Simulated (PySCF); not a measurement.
## Finite-field polarisability of Ni²⁺ (nickel, charge +2)

[Ar] 3d8, high-spin 3F determinant. All numbers are calculated (PySCF 2.14, the non-relativistic Hamiltonian (point nucleus), in dyall-av2z). Frozen: [Ar]. Energy changes in a uniform field (μhartree):

```csv
axis,F (au),HF,MP2,CCSD,CCSD(T)
x,0.0089,-101.131,-116.145,-113.006,-115.288
x,0.0178,-404.617,-464.725,-452.159,-461.298
y,0.0089,-101.131,-116.145,-113.006,-115.288
y,0.0178,-404.617,-464.725,-452.159,-461.298
z,0.0089,-101.131,-116.145,-113.006,-115.288
z,0.0178,-404.617,-464.725,-452.159,-461.298
```

Task: Derive α along x at CCSD(T) from the two fields.

Result: With ΔE = −αF²/2 − γF⁴/24, α = −(16 ΔE(F) − ΔE(2F))/(6F²) = 2.911 bohr³.

Task: And the mean polarisability at each level?

Result: HF 2.553, MP2 2.932, CCSD 2.853, CCSD(T) 2.911 bohr³.

A double-zeta set is small for polarisabilities.
